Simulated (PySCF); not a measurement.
Precursor series W NH2-CH3. All species are isolated molecules in the gas phase. One relaxed conformer stands for each flexible species; it need not be the lowest.

These are B3LYP-D3(BJ)/def2-TZVP // r2SCAN-D4/def2-SVP in PySCF 2.14.0 values and carry that method's errors. B3LYP has the VWN-RPA correlation part, as in Gaussian. 

| species | HOMO–LUMO gap (eV) | LUMO (eV) | mean distance from the central atom to its bonded neighbours (Å) |
|---|---|---|---|
| 0 of 6 NH2 replaced by CH3 | 4.86 | -1.29 | [?] |
| 2 of 6 NH2 replaced by CH3 ([W(NH2)4(CH3)2]) | 4.44 | -1.70 | 2.063 |
| 3 of 6 NH2 replaced by CH3 ([W(NH2)3(CH3)3]) | 4.40 | -2.15 | 2.090 |
| 4 of 6 NH2 replaced by CH3 ([W(NH2)2(CH3)4]) | [?] | -1.90 | 2.118 |
| 5 of 6 NH2 replaced by CH3 | [?] | -2.48 | 2.140 |
| 6 of 6 NH2 replaced by CH3 ([W(CH3)6]) | 4.55 | -2.25 | [?] |

**Question.** Fill in the missing entries.

**Answer.** 
- 0 of 6 NH2 replaced by CH3, mean distance from the central atom to its bonded neighbours (Å): 2.011
- 4 of 6 NH2 replaced by CH3 ([W(NH2)2(CH3)4]), HOMO–LUMO gap (eV): 4.72
- 5 of 6 NH2 replaced by CH3, HOMO–LUMO gap (eV): 4.10
- 6 of 6 NH2 replaced by CH3 ([W(CH3)6]), mean distance from the central atom to its bonded neighbours (Å): 2.162
